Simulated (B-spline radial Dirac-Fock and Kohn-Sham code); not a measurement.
**Elastic and transport cross sections of roentgenium for electrons**

Method: relativistic (Dirac) partial waves in the static field of the Dirac-Fock atom with Furness-McCarthy exchange, without polarisation or absorption potentials. Computed with a radial B-spline solver. σ_tr1 and σ_tr2 weight the cross section with 1 − P₁ and 1 − P₂ of cos θ; "backward" is the share scattered beyond 90°.

| energy (eV) | σ (a₀²) | σ_tr1 (a₀²) | σ_tr2 (a₀²) | σ/σ_tr1 | backward (%) |
| --- | --- | --- | --- | --- | --- |
| 300 | 13.6 | 4.04 | 4.16 | 3.37 | 13 |
| 339 | 13.4 | 3.79 | 4.37 | 3.54 | 11 |
| 417 | 13.1 | 3.62 | 4.74 | 3.62 | 9.0 |
| 451 | 13.0 | 3.59 | 4.82 | 3.61 | 9.2 |
| 500 | 12.8 | 3.56 | 4.84 | 3.59 | 9.8 |
| 504 | 12.8 | 3.56 | 4.84 | 3.59 | 9.8 |
| 544 | ? | ? | ? | ? | ? |
| 802 | 11.5 | 3.17 | 3.88 | 3.64 | 13 |
| 908 | 11.1 | 2.99 | 3.49 | 3.72 | 13 |
| 962 | 10.9 | 2.89 | 3.32 | 3.77 | 13 |
| 1000 | 10.8 | 2.83 | 3.20 | 3.81 | 13 |
| 1180 | 10.2 | 2.55 | 2.73 | 3.99 | 12 |

**Question.** Fill in the row for 544 eV.

**Answer.** σ = 12.6 a₀², σ_tr1 = 3.52 a₀², σ_tr2 = 4.78 a₀², σ/σ_tr1 = 3.58, backward 10 %. The ratio σ/σ_tr1 is roughly the number of elastic collisions that randomise the direction.
